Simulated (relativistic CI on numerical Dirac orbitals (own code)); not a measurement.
# Line list: Electric-dipole lines, Lv LXVIII

Calculated at this level of theory: Dirac-Coulomb-Breit CI, orbitals from a KLI potential per configuration, model QED, unscaled Slater integrals (own radial code, finite nucleus).

Configurations in the expansion (outside the closed core [Ar] 3d10): 4s²4p⁶4d¹⁰4f³, 4s²4p⁶4d⁹4f⁴, 4s²4p⁶4d¹⁰4f²5s, 4s²4p⁵4d¹⁰4f⁴, 4s²4p⁶4d¹⁰4f5s², 4s²4p⁶4d¹⁰4f²5p, 4s²4p⁴4d¹⁰4f⁵, 4s²4p⁶4d⁹4f³5s, 4s4p⁶4d¹⁰4f⁴, 4s²4p⁶4d¹⁰4f5s5p, 4s²4p⁶4d⁹4f²5s², 4s²4p⁶4d¹⁰4f²5d, 4s²4p⁶4d⁹4f³5p, 4s²4p⁶4d¹⁰4f5s5d, 4s²4p⁶4d¹⁰4f5p², 4s²4p⁶4d¹⁰4f²5f, 4s²4p⁶4d¹⁰4f²5g, 4s²4p⁶4d¹⁰4f5p5d, 4p⁶4d¹⁰4f⁵, 4s²4p⁵4d¹⁰4f³5s, 4s²4p⁶4d¹⁰4f²6s, 4s²4p⁵4d¹⁰4f²5s², 4s²4p⁶4d¹⁰4f5d², 4s²4p⁶4d¹⁰4f²6p, 4s²4p⁶4d¹⁰4f²6d, 4s²4p⁶4d¹⁰4f²6g, 4s4p⁶4d¹⁰4f²5s², 4s²4p⁶4d¹⁰4f²7s, 4p⁶4d¹⁰4f⁴5s. Levels of other configurations are missing.

| λ vac (nm) | Lower | Upper | A (s⁻¹) | E lower (10³ cm⁻¹) | E upper (10³ cm⁻¹) |
| --- | --- | --- | --- | --- | --- |
| 2.2566 | 4s²4p⁶4d¹⁰4f³ ⁴I°9/2 [1] | 4s²4p⁶4d⁹4f⁴ ⁴H7/2 [227] | 5.54e+11 | 0.0 | 4431.4 |
| 2.2995 | 4s²4p⁶4d¹⁰4f³ ²D°3/2 [2] | 4s²4p⁶4d⁹4f⁴ ²D3/2 [232] | 2.15e+12 | 92.0 | 4440.7 |
| 2.3127 | 4s²4p⁶4d¹⁰4f³ ²K°13/2 [6] | 4s²4p⁶4d⁹4f⁴ ²I11/2 [397] | 5.86e+11 | 492.7 | 4816.6 |
| 2.3148 | 4s²4p⁶4d¹⁰4f³ ²D°3/2 [2] | 4s²4p⁶4d⁹4f⁴ ²F5/2 [214] | 8.74e+11 | 92.0 | 4412.1 |
| 2.3193 | 4s²4p⁶4d¹⁰4f³ ⁴I°11/2 [4] | 4s²4p⁶4d⁹4f⁴ ²H11/2 [355] | 8.21e+11 | 414.0 | 4725.6 |
| 2.3232 | 4s²4p⁶4d¹⁰4f³ ⁴I°11/2 [4] | 4s²4p⁶4d⁹4f⁴ ⁴K13/2 [351] | 1.42e+12 | 414.0 | 4718.5 |
| 2.3243 | 4s²4p⁶4d¹⁰4f³ ⁴I°11/2 [4] | 4s²4p⁶4d⁹4f⁴ ²I11/2 [350] | 8.75e+11 | 414.0 | 4716.4 |
| 2.3318 | 4s²4p⁶4d¹⁰4f³ ²F°5/2 [3] | 4s²4p⁶4d⁹4f⁴ ²D3/2 [232] | 2.15e+12 | 152.1 | 4440.7 |
| 2.3337 | 4s²4p⁶4d¹⁰4f³ ²G°9/2 [5] | 4s²4p⁶4d⁹4f⁴ ²H9/2 [360] | 1.42e+12 | 458.3 | 4743.2 |
| 2.3343 | 4s²4p⁶4d¹⁰4f³ ⁴I°9/2 [1] | 4s²4p⁶4d⁹4f⁴ ⁴K11/2 [149] | 5.79e+12 | 0.0 | 4284.0 |
| 2.3368 | 4s²4p⁶4d¹⁰4f³ ²F°5/2 [3] | 4s²4p⁶4d⁹4f⁴ ⁴H7/2 [227] | 3.82e+12 | 152.1 | 4431.4 |
| 2.3433 | 4s²4p⁶4d¹⁰4f³ ⁴F°5/2 [7] | 4s²4p⁶4d⁹4f⁴ ⁴G7/2 [371] | 1.06e+12 | 496.4 | 4763.9 |
| 2.3434 | 4s²4p⁶4d¹⁰4f³ ²G°9/2 [5] | 4s²4p⁶4d⁹4f⁴ ²H11/2 [355] | 1.58e+12 | 458.3 | 4725.6 |
| 2.3448 | 4s²4p⁶4d¹⁰4f³ ²G°7/2 [8] | 4s²4p⁶4d⁹4f⁴ ⁴G7/2 [371] | 2.06e+12 | 499.2 | 4763.9 |
| 2.3474 | 4s²4p⁶4d¹⁰4f³ ²F°5/2 [3] | 4s²4p⁶4d⁹4f⁴ ²F5/2 [214] | 1.47e+12 | 152.1 | 4412.1 |
| 2.3484 | 4s²4p⁶4d¹⁰4f³ ²G°9/2 [5] | 4s²4p⁶4d⁹4f⁴ ²I11/2 [350] | 7.34e+11 | 458.3 | 4716.4 |
| 2.3488 | 4s²4p⁶4d¹⁰4f³ ⁴I°9/2 [1] | 4s²4p⁶4d⁹4f⁴ ²H11/2 [146] | 4.22e+11 | 0.0 | 4257.4 |
| 2.3509 | 4s²4p⁶4d¹⁰4f³ ²L°15/2 [10] | 4s²4p⁶4d⁹4f⁴ ²K13/2 [379] | 2.07e+12 | 532.0 | 4785.7 |
| 2.3543 | 4s²4p⁶4d¹⁰4f³ ²I°11/2 [15] | 4s²4p⁶4d⁹4f⁴ ²I11/2 [397] | 1.70e+12 | 569.1 | 4816.6 |
| 2.3563 | 4s²4p⁶4d¹⁰4f³ ²G°7/2 [8] | 4s²4p⁶4d⁹4f⁴ ²H9/2 [360] | 1.72e+12 | 499.2 | 4743.2 |
| 2.3565 | 4s²4p⁶4d¹⁰4f³ ²K°13/2 [6] | 4s²4p⁶4d⁹4f⁴ ²L15/2 [357] | 1.48e+12 | 492.7 | 4736.2 |
| 2.3590 | 4s²4p⁶4d¹⁰4f³ ⁴D°5/2 [12] | 4s²4p⁶4d⁹4f⁴ ²F7/2 [389] | 1.61e+12 | 567.2 | 4806.2 |
| 2.3624 | 4s²4p⁶4d¹⁰4f³ ²K°13/2 [6] | 4s²4p⁶4d⁹4f⁴ ²H11/2 [355] | 8.36e+11 | 492.7 | 4725.6 |
| 2.3664 | 4s²4p⁶4d¹⁰4f³ ²K°13/2 [6] | 4s²4p⁶4d⁹4f⁴ ⁴K13/2 [351] | 2.07e+12 | 492.7 | 4718.5 |
| 2.3694 | 4s²4p⁶4d¹⁰4f³ ⁴I°9/2 [1] | 4s²4p⁶4d⁹4f⁴ ²G9/2 [138] | 5.52e+11 | 0.0 | 4220.4 |
| 2.3706 | 4s²4p⁶4d¹⁰4f³ ⁴I°9/2 [1] | 4s²4p⁶4d⁹4f⁴ ⁴I9/2 [137] | 3.06e+12 | 0.0 | 4218.3 |
| 2.3716 | 4s²4p⁶4d¹⁰4f³ ²I°11/2 [15] | 4s²4p⁶4d⁹4f⁴ ²K13/2 [379] | 1.09e+12 | 569.1 | 4785.7 |
| 2.3748 | 4s²4p⁶4d¹⁰4f³ ²D°3/2 [2] | 4s²4p⁶4d⁹4f⁴ ⁴D1/2 [156] | 2.92e+12 | 92.0 | 4302.8 |
| 2.3750 | 4s²4p⁶4d¹⁰4f³ ²D°3/2 [2] | 4s²4p⁶4d⁹4f⁴ ²F5/2 [155] | 2.38e+12 | 92.0 | 4302.6 |
| 2.3785 | 4s²4p⁶4d¹⁰4f³ ²L°15/2 [10] | 4s²4p⁶4d⁹4f⁴ ²L15/2 [357] | 2.65e+12 | 532.0 | 4736.2 |
| 2.3791 | 4s²4p⁶4d¹⁰4f³ ⁴I°11/2 [4] | 4s²4p⁶4d⁹4f⁴ ²H9/2 [313] | 6.01e+11 | 414.0 | 4617.3 |
| 2.3843 | 4s²4p⁶4d¹⁰4f³ ²G°9/2 [5] | 4s²4p⁶4d⁹4f⁴ ⁴H7/2 [326] | 2.28e+12 | 458.3 | 4652.4 |
| 2.3862 | 4s²4p⁶4d¹⁰4f³ ²K°13/2 [6] | 4s²4p⁶4d⁹4f⁴ ²H11/2 [338] | 1.12e+12 | 492.7 | 4683.5 |
| 2.3888 | 4s²4p⁶4d¹⁰4f³ ²K°13/2 [6] | 4s²4p⁶4d⁹4f⁴ ²I13/2 [336] | 5.48e+11 | 492.7 | 4678.9 |
| 2.3895 | 4s²4p⁶4d¹⁰4f³ ²G°7/2 [8] | 4s²4p⁶4d⁹4f⁴ ²F5/2 [339] | 1.51e+12 | 499.2 | 4684.2 |
| 2.3921 | 4s²4p⁶4d¹⁰4f³ ⁴I°9/2 [1] | 4s²4p⁶4d⁹4f⁴ ⁴H7/2 [129] | 2.37e+12 | 0.0 | 4180.4 |
| 2.3957 | 4s²4p⁶4d¹⁰4f³ ⁴I°11/2 [4] | 4s²4p⁶4d⁹4f⁴ ⁴F9/2 [299] | 5.58e+11 | 414.0 | 4588.1 |
| 2.4017 | 4s²4p⁶4d¹⁰4f³ ²D°3/2 [2] | 4s²4p⁶4d⁹4f⁴ ⁴F3/2 [145] | 1.25e+12 | 92.0 | 4255.8 |
| 2.4028 | 4s²4p⁶4d¹⁰4f³ ²L°15/2 [10] | 4s²4p⁶4d⁹4f⁴ ²M17/2 [341] | 2.79e+12 | 532.0 | 4693.8 |
| 2.4094 | 4s²4p⁶4d¹⁰4f³ ²F°5/2 [3] | 4s²4p⁶4d⁹4f⁴ ²F5/2 [155] | 8.10e+11 | 152.1 | 4302.6 |
| 2.4108 | 4s²4p⁶4d¹⁰4f³ ²K°13/2 [6] | 4s²4p⁶4d⁹4f⁴ ²K15/2 [322] | 6.64e+11 | 492.7 | 4640.8 |
| 2.4148 | 4s²4p⁶4d¹⁰4f³ ⁴I°11/2 [4] | 4s²4p⁶4d⁹4f⁴ ²I13/2 [288] | 3.74e+11 | 414.0 | 4555.1 |
| 2.4202 | 4s²4p⁶4d¹⁰4f³ ²K°13/2 [6] | 4s²4p⁶4d⁹4f⁴ ²K15/2 [316] | 7.73e+11 | 492.7 | 4624.6 |
| 2.4226 | 4s²4p⁶4d¹⁰4f³ ⁴I°11/2 [4] | 4s²4p⁶4d⁹4f⁴ ²I13/2 [282] | 1.23e+12 | 414.0 | 4541.8 |
| 2.4262 | 4s²4p⁶4d¹⁰4f³ ⁴I°11/2 [4] | 4s²4p⁶4d⁹4f⁴ ²H11/2 [278] | 4.51e+11 | 414.0 | 4535.6 |

Terms are leading LS components. Brackets give the number of a level in order of energy, since labels repeat. The list gives strong lines, with weight on those to low levels, without lines whose two gauges differ by over a factor of 2.5, among the lowest 400 of 9933 levels, so that lines to higher ones, which can be the strongest, are missing. Levels whose partners in the same complex of configurations lie outside the list can be far off, and so can their lines. Rates are taken at the computed energies, electric ones in the length gauge.

At this charge energies of transitions that change n are usually good to better than 1 %, and those within a shell (Δn = 0) to a few per cent.

LS names give the leading component of a level, which can be under half, so a name can repeat, a term be missing and a line seem to break the LS rules.

Run time: the calculation behind this needed 15 s (wall time) on one thread (processor not recorded).
